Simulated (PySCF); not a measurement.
# RaF2(MeCN) at several levels of theory

Computed with PySCF 2.14.0 (density fitting, no spin-orbit coupling) at the geometry relaxed with PBE0:

```xyz
9
RaF2(MeCN) (singlet)
Ra    0.2447    0.4509   -0.2238
F     2.1561   -0.0244    0.9890
F    -1.1698    1.7223    1.0968
N    -1.2160   -2.1492   -0.1776
C    -1.8125   -3.0797    0.1586
C    -2.5631   -4.2449    0.5810
H    -2.7795   -4.8870   -0.2847
H    -1.9808   -4.8182    1.3164
H    -3.5108   -3.9308    1.0414
```

```tsv
level	basis	state	HOMO (eV)	gap (eV)	charge on Ra1 (e)	dipole about the centre of mass (D)	largest force component (eV/Å)
PBE0	Ra CRENBL with ECP78, F def2-SVP, N def2-SVP, C def2-SVP, H def2-SVP	singlet	-6.82	5.98	1.09	10.26	0.04
wB97X	the same	singlet	-9.15	9.78	1.11	10.44	0.46
M06-L	the same	singlet	-5.24	4.02	1.15	10.16	0.73
B3LYP	the same	singlet	-6.51	5.44	1.05	10.16	0.25
PBE0	Ra CRENBL with ECP78, F def2-TZVP, N def2-TZVP, C def2-TZVP, H def2-TZVP	singlet	-7.27	6.40	1.41	10.75	0.85
PBE0	Ra cc-pVDZ-X2C, F x2c-SVPall, N x2c-SVPall, C x2c-SVPall, H x2c-SVPall	singlet	-6.86	5.91	1.07	10.42	0.31
```

Charges are Mulliken's, which hang on the basis. The relaxation used the grid (50, 194), these runs (75, 302) or, all-electron (x2c bases, spin-free X2C Hamiltonian), (99, 590).

**Question.** What does BP86 with Ra CRENBL with ECP78, F def2-SVP, N def2-SVP, C def2-SVP, H def2-SVP give here?

**Answer.** state singlet, HOMO (eV) -5.14, gap (eV) 3.58, charge on Ra1 (e) 0.94, dipole about the centre of mass (D) 9.78, largest force component (eV/Å) 1.38. Time: 5.8 s on 2 threads of Intel(R) Xeon(R) 6975P-C (Granite Rapids), with other jobs on the host, from an already converged density.

In the first row's basis the gap widens with exact exchange: 3.6 to 4.0 eV for BP86, M06-L (none); 5.4 to 6.0 eV for B3LYP, PBE0 (a fixed share); 9.8 eV for wB97X (rising or full at long range).
